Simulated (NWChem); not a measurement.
# CH7BO; SMILES of its parts BC.O

```xyz
10

B      0.7313     0.1552     0.0116
H      1.4083    -0.0249    -0.9707
H      1.3034    -0.0359     1.0635
C     -0.3237     1.3500    -0.0283
H     -1.0246     1.3630     0.8210
H     -0.9163     1.3811    -0.9521
H      0.2267     2.3006     0.0244
O     -0.2783    -1.3105    -0.0764
H     -0.8240    -1.3185     0.7295
H      0.3387    -2.0578     0.0078
```
Atoms are numbered in this order, from 1.

Results from NWChem. Geometry: optimised at B3LYP/6-31G* (spherical d). Total energies compare along this basis series because the functional is fixed.

```json
[
 {"level": "Hartree-Fock/def2-SVP", "basis functions": "77", "energy (Ha)": "-141.3670", "highest occupied level (eV)": "-11.33", "orbital gap (eV)": "?", "dipole (D)": "?"},
 {"level": "Hartree-Fock/def2-SVPD", "basis functions": "119", "energy (Ha)": "-141.3745", "highest occupied level (eV)": "-11.39", "orbital gap (eV)": "13.06", "dipole (D)": "3.83"},
 {"level": "Hartree-Fock/def2-TZVP", "basis functions": "135", "energy (Ha)": "-141.5288", "highest occupied level (eV)": "-11.37", "orbital gap (eV)": "14.05", "dipole (D)": "3.86"},
 {"level": "Hartree-Fock/def2-TZVPP", "basis functions": "191", "energy (Ha)": "-141.5329", "highest occupied level (eV)": "-11.37", "orbital gap (eV)": "13.99", "dipole (D)": "3.83"}
]
```

Problem. What belongs in the gaps?

Solution. 
- Hartree-Fock/def2-SVP, orbital gap (eV): 14.93
- Hartree-Fock/def2-SVP, dipole (D): 4.01
